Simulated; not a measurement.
All-electron atom: the francium ion Fr+ in [Rn].

Method: scalar-relativistic Kohn-Sham, LDA (Slater exchange, VWN5 correlation), spin-unpolarised, spherical densities, finite nucleus; Fermi nuclear charge, rms radius 5.6951 fm; computed with a radial shooting solver on a logarithmic mesh with Libxc functionals.

Energy parts (eV):
total: -659490.22
kinetic: 758370.47
electron-nucleus: -1655735.55
Hartree: 249175.00
exchange-correlation: -11300.14

Orbitals (lengths in bohr, moments of r in powers of bohr; r(90%) holds 90 % of the orbital's charge):
orbital  occ.  eigenvalue (eV)   <1/r>  r(90%)
1s          2        -101237.4   111.2  0.0273
2s          2        -18528.24   26.19  0.0970
2p          6        -15677.71   22.50  0.0935
3s          2        -4574.314   9.689   0.236
3p          6        -3770.557   8.635   0.245
3d         10        -3009.440   8.063   0.230
4s          2        -1109.842   4.207   0.502
4p          6        -846.5668   3.746   0.543
4d         10        -560.5855   3.380   0.581
4f         14        -249.9159   3.019   0.622
5s          2        -227.0581   1.845    1.06
5p          6        -148.9664   1.591    1.21
5d         10         -63.0917   1.272    1.52
6s          2         -34.0114  0.7406    2.52
6p          6         -17.6132  0.5723    3.27

The highest occupied level is 6p at -17.613 eV. The electron density at the nucleus is 4.439e+06 e/bohr^3 (large components only). Summed over all electrons, <r^2> = 65.28 bohr^2, which gives a Langevin (diamagnetic) susceptibility term of -51.7 x 10^-6 cm^3/mol. The density falls to 0.001 e/bohr^3 at r = 4.20 bohr.

Run time: the calculation behind this needed 0.16 s of wall time on one thread (processor not recorded).
